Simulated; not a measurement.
`CN[SiH](C)F` + H₂ → `CN[SiH2]F` + CH₄ at 298.15 K and 1 bar (hydrogenolysis of the Si–C bond).

Computed with an electronic-structure code on PBE0-D4/def2-TZVP structures; ΔE is electronic, products minus reactants. CCSD(T)/CBS adds triple-zeta CCSD(T) − MP2 to the extrapolated MP2 energy (def2 sets, frozen cores). This one scheme is used for every species. One conformer a species, not always the lowest.

| species | CCSD(T)/CBS energy (Eh) | H − E (kJ/mol) | S (J/(mol·K)) |
| --- | --- | --- | --- |
| `CN[SiH](C)F` | -524.60225 | 294.4 | 357.2 |
| H₂ | -1.17544 | 35.1 | 130.4 |
| `CN[SiH2]F` | -485.32263 | 214.9 | 317.2 |
| CH₄ | -40.46206 | 127.4 | 186.2 |

H − E and S are ideal-gas, rigid-rotor, harmonic terms from PBE0-D4/def2-TZVP, for one conformer and one mirror image of each species. For small species the MP2-based limit differs from directly extrapolated CCSD(T) by up to some mEh (0.8 for H₂); such offsets cancel only in part. 1 Eh = 2625.50 kJ/mol, R = 8.31446 J/(mol·K).

Q: By hand: ΔE, ΔH, ΔS and ΔG.

A: ΔE = (-485.32263) + (-40.46206) − (-524.60225) − (-1.17544) = -0.00700 Eh = -18.4 kJ/mol. Δ(H − E) = 214.9 + 127.4 − 294.4 − 35.1 = 12.8, so ΔH = -5.6 kJ/mol. ΔS = 317.2 + 186.2 − 357.2 − 130.4 = 15.8 J/(mol·K). ΔG = -5.6 − 298.15 × (15.8)/1000 = -10.3 kJ/mol.

Q: By hand: the equilibrium constant, and the temperature at which ΔG would vanish if ΔH and ΔS stayed fixed.

A: log₁₀ K = −ΔG/(RT ln 10) = 1.8. ΔH and −TΔS have one sign here, so there is no such temperature.

TΔS isn't small against ΔH here. A doubt of 5 kJ/mol in ΔE shifts log₁₀ K by 0.9 here. Other conformers and mirror images would add mixing entropy, several J/(mol·K) or more a flexible species. These are equilibria of isolated gas molecules and say nothing of rates. Largest T1 diagnostic: 0.011 (customary marks: 0.02 for closed shells, 0.045 for open ones).

Wall times of runs on species here (2 to 13 atoms): PBE0-D4/def2-TZVP relaxation (4 runs), 0.15 to 42 s each; PBE0-D4/def2-TZVP vibrational analysis (4 runs), 0.15 s to 3.5 min each. They ran on 2 to 4 threads of AMD EPYC 7R13 or Arm Neoverse V1 (where recorded). Some hosts were shared with other jobs. The program was a development build.
